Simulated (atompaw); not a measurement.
## Pseudopotential generation for Au: PAW (atompaw), PBE, scalar-relativistic.

The input file (atompaw 4.2.0.5):

```
Au 79
GGA-PBE scalarrelativistic loggrid 2001 logderivrange -3 5 201
6 6 5 4 0 0
6 0 0
6 1 0
0 0 0
c
c
c
c
c
v
c
c
c
c
v
c
c
v
c
2
2.95 2.75 2.70 2.60
y
1.15
n
y
4.25
n
y
-0.7
n
custom rrkj vanderbiltortho sinc
3 0 troulliermartins
2.95
2.95
2.95
2.95
2.95
2.95
PWSCFOUT
UPFDX 0.0125d0 UPFXMIN -7.d0 UPFZMESH 79.d0
END
```

Command:

```bash
atompaw < Au.input > Au.log
```

Resulting log (summary file):

```
[... start of the log left out ...]
   Valence                  :     -774.19715512346033

 PAW parameters:
       lmax =            2
         rc =    2.9629137661708871
        irc =         1521
   rc_shape =    2.7662927162421749
    rc_vloc =    2.7098912166734026
    rc_core =    2.6005145476958544
   Vloc: Norm-conserving Troullier-Martins with l= 3;e=   0.0000E+00
   Projector type: RRKJ pseudization + Vanderbilt ortho.
   Sinc^2 compensation charge shape zeroed at   2.7663E+00

 Number of basis functions     6
 No.   n  nodes  l      Energy         Cp coeff         Occ
  1    6    5    0   -0.9710042E+00  0.7972085E+01  0.0000000E+00
  2  999    6    0    0.1150000E+01  0.1517463E+01  0.0000000E+00
  3    6    4    1   -0.4932717E+00  0.1460351E+02  0.0000000E+00
  4  999    5    1    0.4250000E+01  0.4118388E+00  0.0000000E+00
  5    5    2    2   -0.1126606E+01 -0.4391165E+01  0.1000000E+02
  6  999    3    2   -0.7000000E+00 -0.1437021E+00  0.0000000E+00

 Eigenvalues of overlap operator (in the basis of projectors):
    1       -7.64630028E-03
    2        8.53823090E-02
    3        1.47366547E-01
    4        7.74639289E+00
    5        8.08372651E+00
    6        5.87813532E+01

The overlap operator has at least one negative eigenvalue!
It might be not positive definite...
Program is stopping.
This probably means that your projectors are too similar
or that your PAW basis is incomplete.
Advice: try to change your input parameters (f.i. : reference energies).
```

The run stopped because the overlap operator built from these waves and projectors is not positive definite.

The run took about 6.8 s on one core of a shared server CPU.
